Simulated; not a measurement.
All-electron atom: Si in [Ne] 3s2 3p2. All-electron calculation, scalar-relativistic Kohn-Sham, Wu-Cohen GGA, spin-polarised, spherical densities, finite nucleus; open shells are filled with parallel spins first; Fermi nuclear charge, rms radius 3.1224 fm. Program: a radial shooting solver on a logarithmic mesh with Libxc functionals.

Unscreened Slater integrals over Kohn-Sham orbitals (hartree). They are taken over the spin-up orbitals.

integral      value
F0(3p,3p)   0.33181
F2(3p,3p)   0.16536
F0(3p,3s)   0.36775
G1(3p,3s)   0.23485
F0(3p,2p)   0.45744
F2(3p,2p)  0.061389
G0(3p,2p)  0.024156
G2(3p,2p)  0.023138
F0(3p,2s)   0.45447
G1(3p,2s)  0.018751
F0(3s,3s)   0.41792
F0(3s,2p)   0.55884
G1(3s,2p)  0.036060
F0(3s,2s)   0.55587
G0(3s,2s)  0.028670
F0(2p,2p)    1.7122
F2(2p,2p)   0.78412
F0(2p,2s)    1.6413
G1(2p,2s)   0.97899
F0(2s,2s)    1.5957

Derived for the open shells (J is the average intra-shell exchange parameter used in DFT+U). 3p: J = F2/5 = 0.03307 hartree; in LS coupling 1D lies 6 F2/25 = 0.03969 hartree above 3P.

Cost: the calculation behind this took 0.15 s of wall time on one thread (processor not recorded).
